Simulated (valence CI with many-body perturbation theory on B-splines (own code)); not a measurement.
Values are calculated unless marked as measured or tabulated.
## Hyperfine factors and g values of Ac74+

Method: valence CI with perturbative core correlation (CI+MBPT): five valence electrons over a frozen Dirac-Fock core [Ne], a basis of 9 s, 9 p, 8 d, 6 f, 3 g, 1 h functions for each j, with the one-electron correlation potential Σ1 (screened to all orders), the two-electron term Σ2, the three-electron term Σ3, Breit, model QED; selected single and double excitations, second order for the rest (own B-spline code, finite nucleus).

No measured spectrum was set against this ion. As an estimate, large intervals hold to a few tenths of a per cent, small ones and those within an open d or f shell to about a per cent. Among the levels kept, up to 620 cm⁻¹ of a level comes from second order outside the variational space, and about a tenth of that is noise between levels of different J, which matters for small intervals.

A/g_I is the dipole constant over the nuclear g factor μ/I (μ in nuclear magnetons, uniformly magnetised nucleus), B/Q the quadrupole constant per barn. Both hold the static response of the core; the bare values leave it out. Large factors of s and p1/2 electrons are usually good to 5 to 10 %; those of open d and f shells near neutrality can be off by tens of per cent, and small factors of p3/2, d and f electrons come from cancelling terms and can be off by a factor of two or in sign, in half-filled shells by more. B is blank for J = 1/2, where it vanishes, and for nearly pure S terms. Energies count from the lowest level.

Levels are named by their leading jj configuration (3d3/2^4 stands for four electrons in 3d with j = 3/2), which in mixed levels can hold well under half, so a name can repeat and another be missing. Letters in brackets count levels of one name in rising energy.

```csv
Level,E (× 10³ cm⁻¹),g,A/g_I (MHz),A/g_I bare,B/Q (MHz/b),B/Q bare
(3s^2 3p1/2^2 3p3/2) J=3/2,0.00,1.324,404000,402000,839000,830000
(3s^2 3p1/2^2 3d3/2) J=3/2,2353.1,0.774,219000,226000,150000,153000
(3s^2 3p1/2^2 3d5/2) J=5/2,4036.0,1.184,84900,89900,138000,141000
(3s^2 3p1/2 3p3/2^2) J=3/2,6927.2,1.448,-534000,-521000,36100,35600
(3s^2 3p1/2 3p3/2^2) J=5/2,7040.7,1.178,1350000,1340000,-1690,-1660
(3s^2 3p1/2 3p3/2^2) J=1/2,7200.5,0.637,5130000,5050000,,
(3s 3p1/2^2 3p3/2^2) J=5/2,8843.2,1.440,3080000,3030000,107000,106000
(3s 3p1/2^2 3p3/2^2) J=3/2,9104.9,1.125,-1620000,-1590000,-66300,-65100
(3s 3p1/2^2 3p3/2^2) J=1/2,9157.5,1.909,1.25e+07,1.23e+07,,
(3s^2 3p1/2 3p3/2 3d3/2) J=5/2 [a],9244.3,0.955,1010000,999000,-66300,-63100
(3s^2 3p1/2 3p3/2 3d3/2) J=1/2 [a],9284.8,0.283,1890000,1870000,,
(3s^2 3p1/2 3p3/2 3d3/2) J=3/2 [a],9297.3,0.907,1010000,998000,-467000,-462000
(3s^2 3p1/2 3p3/2 3d3/2) J=7/2,9365.4,1.001,1000000,990000,966000,961000
(3s^2 3p1/2 3p3/2 3d3/2) J=5/2 [b],9685.1,1.135,15000,22000,886000,879000
(3s^2 3p1/2 3p3/2 3d3/2) J=1/2 [b],9815.0,1.656,3920000,3850000,,
(3s^2 3p1/2 3p3/2 3d3/2) J=3/2 [b],9843.9,1.197,-561000,-543000,38800,36500
(3s^2 3p1/2 3p3/2 3d5/2) J=7/2 [a],10786,1.296,-339000,-328000,918000,912000
(3s^2 3p1/2 3p3/2 3d5/2) J=9/2,10913,1.169,753000,746000,967000,961000
(3s^2 3p1/2 3p3/2 3d5/2) J=3/2 [a],10927,1.311,-884000,-862000,-323000,-319000
(3s^2 3p1/2 3p3/2 3d5/2) J=5/2 [a],10961,1.099,1000000,992000,-604000,-596000
(3s^2 3p1/2 3p3/2 3d5/2) J=5/2 [b],11134,1.284,-347000,-336000,-11700,-9680
(3s 3p1/2^2 3p3/2 3d3/2) J=5/2 [a],11161,1.233,2490000,2450000,262000,258000
(3s^2 3p1/2 3p3/2 3d5/2) J=7/2 [b],11166,1.126,884000,875000,-58700,-55200
(3s 3p1/2^2 3p3/2 3d3/2) J=3/2 [a],11180,1.214,1020000,1010000,29800,26700
(3s 3p1/2^2 3p3/2 3d3/2) J=1/2 [a],11209,2.274,7460000,7330000,,
(3s^2 3p1/2 3p3/2 3d5/2) J=3/2 [b],11256,0.931,1590000,1570000,79700,79900
(3s 3p1/2^2 3p3/2 3d3/2) J=7/2,11276,1.208,2320000,2290000,952000,946000
(3s^2 3p1/2 3p3/2 3d5/2) J=1/2,11288,1.218,-1670000,-1640000,,
(3s 3p1/2^2 3p3/2 3d3/2) J=3/2 [b],11447,1.007,1440000,1430000,-412000,-407000
(3s 3p1/2^2 3p3/2 3d3/2) J=5/2 [b],11518,0.835,-290000,-276000,383000,382000
(3s 3p1/2^2 3p3/2 3d3/2) J=1/2 [b],11590,0.544,2650000,2610000,,
(3s^2 3p1/2 3d3/2^2) J=5/2,11784,0.825,405000,406000,263000,262000
(3s^2 3p1/2 3d3/2^2) J=1/2,12210,0.631,5060000,4980000,,
(3s^2 3p1/2 3d3/2^2) J=3/2,12257,0.800,-771000,-748000,-67300,-66200
(3s 3p1/2^2 3p3/2 3d5/2) J=9/2,12696,1.325,1800000,1780000,963000,957000
(3s 3p1/2^2 3p3/2 3d5/2) J=5/2 [a],12877,1.355,2730000,2690000,-460000,-455000
(3s 3p1/2^2 3p3/2 3d5/2) J=7/2 [a],12945,1.264,1180000,1170000,416000,415000
(3s 3p1/2^2 3p3/2 3d5/2) J=3/2 [a],12987,1.111,-1680000,-1640000,-464000,-460000
(3s 3p1/2^2 3p3/2 3d5/2) J=7/2 [b],13100,1.170,-298000,-284000,421000,421000
(3s 3p1/2^2 3p3/2 3d5/2) J=1/2,13218,0.734,-4860000,-4760000,,
```

Q: Take the isotope of mass number 227, with I = 3/2, μ = 1.1 μN and Q = 1.74 b. What is the hyperfine structure of (3s^2 3p1/2 3p3/2^2) J=5/2?

A: From the table A = 993000 MHz, B = -2950 MHz. Shifts from the centre of gravity in MHz: F = 1: -5220000, F = 2: -3230000, F = 3: -247000, F = 4: 3720000.

Timing: the calculation behind this needed 2.8 min on one thread of Intel Xeon Platinum 8488C (Sapphire Rapids). The host was shared with other jobs, which can slow a run.
